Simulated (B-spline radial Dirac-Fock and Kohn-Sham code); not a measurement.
## Compton profile of Fm¹⁰⁺

System: fermium as Fm¹⁰⁺ in the configuration [Rn] 5f4.

Input of the calculation (task.json; shells as n, l, electrons):

```json
{"items": [{
  "Z": 100,
  "q": 10,
  "cfg": [[1, 0, 2], [2, 0, 2], [2, 1, 6], [3, 0, 2], [3, 1, 6], [3, 2, 10], [4, 0, 2], [4, 1, 6], [4, 2, 10], [4, 3, 14], [5, 0, 2], [5, 1, 6], [5, 2, 10], [5, 3, 4], [6, 0, 2], [6, 1, 6]],
  "A": 257,
  "rrms": 5.8852,
  "do": ["scatter"],
  "s": [0.0, 0.05, 0.1, 0.15, 0.2, 0.25, 0.3, 0.35, 0.4, 0.45, 0.5, 0.6, 0.7, 0.8, 0.9, 1.0, 1.1, 1.2, 1.4, 1.6, 1.8, 2.0, 2.5, 3.0, 3.5, 4.0, 5.0, 6.0],
  "pz": [0, 0.1, 0.2, 0.3, 0.4, 0.5, 0.6, 0.8, 1.0, 1.2, 1.4, 1.6, 1.8, 2.0, 2.5, 3.0, 4.0, 5.0, 7.0, 10.0, 15.0, 20.0, 30.0, 40.0, 60.0, 100.0],
  "hv_scatter": [1000, 8047.8, 10000, 20000, 50000, 200000, 500000, 1000000]
}]}
```

Command: `python xray_run.py task.json out`

Calculated with a radial finite-basis atomic code, using the impulse approximation on configuration-average Dirac-Fock orbitals. pz is in atomic units of momentum; subshell profiles are per electron, for a selection of subshells; open shells are spread over both j values by their weights.

| pz | J total | J 2p1/2 | J 3d5/2 | J 5f5/2 | J 6p3/2 |
| --- | --- | --- | --- | --- | --- |
| 0.8 | 7.122 | 0.0111 | 0.0227 | 0.114 | 0.260 |
| 1 | 6.813 | 0.0111 | 0.0227 | 0.114 | 0.230 |
| 1.2 | 6.462 | 0.0111 | 0.0227 | 0.113 | 0.193 |
| 1.4 | 6.098 | 0.0111 | 0.0227 | 0.113 | 0.152 |
| 1.6 | 5.751 | 0.0111 | 0.0227 | 0.113 | 0.113 |
| 1.8 | 5.438 | 0.0111 | 0.0227 | 0.112 | 0.0799 |
| 2 | 5.165 | 0.0111 | 0.0227 | 0.110 | 0.0556 |
| 2.5 | 4.625 | 0.0111 | 0.0227 | 0.102 | 0.0282 |
| 3 | 4.160 | 0.0111 | 0.0227 | 0.0891 | 0.0252 |
| 4 | 3.239 | 0.0111 | 0.0227 | 0.0564 | 0.0188 |
| 5 | 2.537 | 0.0111 | 0.0227 | 0.0292 | 0.00760 |
| 7 | 1.844 | 0.0111 | 0.0225 | 0.00597 | 0.00293 |
| 10 | 1.213 | 0.0110 | 0.0216 | 0.00241 | 0.00142 |
| 15 | 0.6120 | 0.0107 | 0.0175 | 0.00162 | 0.000322 |
| 20 | 0.3546 | 0.0100 | 0.0118 | 0.000605 | 0.000220 |
| 30 | 0.1461 | 0.00788 | 0.00380 | 6.58e-05 | 2.81e-05 |
| 40 | 0.07168 | 0.00548 | 0.00105 | 8.33e-06 | 2.22e-05 |
| 60 | 0.02398 | 0.00223 | 9.31e-05 | < 1e-6 | 9.35e-06 |
| 100 | 0.005970 | 0.000383 | 2.08e-06 | < 1e-6 | < 1e-6 |

**Question.** What is the peak value J(0), and which subshell contributes most to it?

**Answer.** J(0) = 7.661. The 6p3/2 subshell gives the largest part, 15 %.

Mean momentum ⟨p⟩ by subshell (a.u.): 1s1/2 132, 2s1/2 46.8, 2p1/2 60.3, 2p3/2 45.6, 3s1/2 22.8, 3p1/2 27.1, 3p3/2 22.7, 3d3/2 27.3, 3d5/2 26.0, 4s1/2 12.3, 4p1/2 13.8, 4p3/2 12.1, 4d3/2 13.6, 4d5/2 13.1, 4f5/2 14.5, 4f7/2 14.3, 5s1/2 6.44, 5p1/2 6.96, 5p3/2 6.15, 5d3/2 6.40, 5d5/2 6.18, 5f5/2 5.82, 5f7/2 5.72, 6s1/2 3.25, 6p1/2 3.42, 6p3/2 3.04.
